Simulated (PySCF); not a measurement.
A homologous series of growing length: n-germane amino/cyano. All species are isolated molecules in the gas phase. One relaxed conformer stands for each flexible species; it need not be the lowest. Strings in code marks are SMILES.

Level of theory: TPSSh-D3(BJ)/def2-TZVP // PBE0-D3(BJ)/def2-SVP in PySCF. All candidates: neutral, multiplicity 1. Excitations are Tamm–Dancoff values on a coarser integration grid. The basis has no diffuse functions, so Rydberg states are missing or too high.

```json
{
  "S1 excitation (TDA)": "4.99 eV",
  "HOMO": "-6.75 eV",
  "LUMO": "-1.50 eV"
}
```

### Question
Which member has these values?
A. `N#[C][GeH2][NH2]`
B. `N#[C][GeH2][GeH2][GeH2][NH2]`
C. `N#[C][GeH2][GeH2][NH2]`
D. `N#[C][GeH2][GeH2][GeH2][GeH2][GeH2][NH2]`

### Answer
D, `N#[C][GeH2][GeH2][GeH2][GeH2][GeH2][NH2]`. The others give `N#[C][GeH2][NH2]`: 5.74 eV, -7.26 eV, -1.04 eV; `N#[C][GeH2][GeH2][GeH2][NH2]`: 5.35 eV, -6.91 eV, -1.17 eV; `N#[C][GeH2][GeH2][NH2]`: 5.61 eV, -7.01 eV, -0.94 eV
